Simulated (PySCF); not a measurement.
Geometry:
```tsv
atom	x (Å)	y (Å)	z (Å)
Zr1	-0.146	0.394	-0.894
C2	0.280	-0.720	1.369
C3	0.806	-2.118	1.429
C4	1.046	0.471	1.350
C5	0.159	1.580	1.333
C6	-1.161	1.079	1.350
C7	-1.089	-0.334	1.353
H8	0.182	-2.805	0.839
H9	0.823	-2.486	2.468
H10	1.832	-2.178	1.039
H11	2.135	0.525	1.353
H12	0.450	2.631	1.310
H13	-2.075	1.672	1.331
H14	-1.939	-1.017	1.358
N15	1.704	0.483	-1.776
H16	2.589	0.077	-1.482
H17	1.889	1.104	-2.561
N18	-1.203	1.935	-1.736
H19	-1.817	1.786	-2.535
H20	-1.348	2.883	-1.400
N21	-0.974	-1.309	-1.684
H22	-0.546	-1.776	-2.481
H23	-1.741	-1.888	-1.353
```

Geometry: PBE0-D3(BJ)/def2-SVP; GIAO absolute shieldings from PySCF 2.14, gas phase, scalar relativity only through the core potential, averaged over equivalent atoms.

At wB97X-D/pcSseg-1 (def2-TZVP on Zr) (258 basis functions, 4.4 min wall time on 1 thread of an Intel Xeon, shared host):
| atoms | σ (ppm) |
| --- | --- |
| C2 | 55.5 |
| C5/C6 | 70.1 |
| C4/C7 | 70.2 |
| C3 | 167.2 |
| H12/H13 | 25.22 |
| H11/H14 | 25.46 |
| H16/H17/H19/H20/H22/H23 | 27.96 |
| H8/H9/H10 | 29.13 |
| N15/N18/N21 | 136.0 |

**Question.** Estimate the result of repeating the calculation with PBE0/pcSseg-1 (def2-TZVP on Zr).

**Answer.** 
| atoms | σ at PBE0/pcSseg-1 (def2-TZVP on Zr) | change |
| --- | --- | --- |
| C2 | 56.3 | +0.8 |
| C5/C6 | 70.9 | +0.8 |
| C4/C7 | 70.7 | +0.5 |
| C3 | 166.9 | -0.3 |
| H12/H13 | 25.11 | -0.11 |
| H11/H14 | 25.37 | -0.09 |
| H16/H17/H19/H20/H22/H23 | 27.75 | -0.21 |
| H8/H9/H10 | 28.97 | -0.16 |
| N15/N18/N21 | 130.6 | -5.4 |

The largest change is at N15/N18/N21 (nitrogen bonded to Zr, 2 H). Cost: 258 basis functions, 4.4 min wall time on 1 thread of an Intel Xeon, shared host. The order of the carbon signals changes between the two levels.

Zr is described by an effective core potential, so it has no shielding of its own here; spin–orbit effects on the atoms bonded to it, which can be large, are absent, and the values of these neighbours are rough.
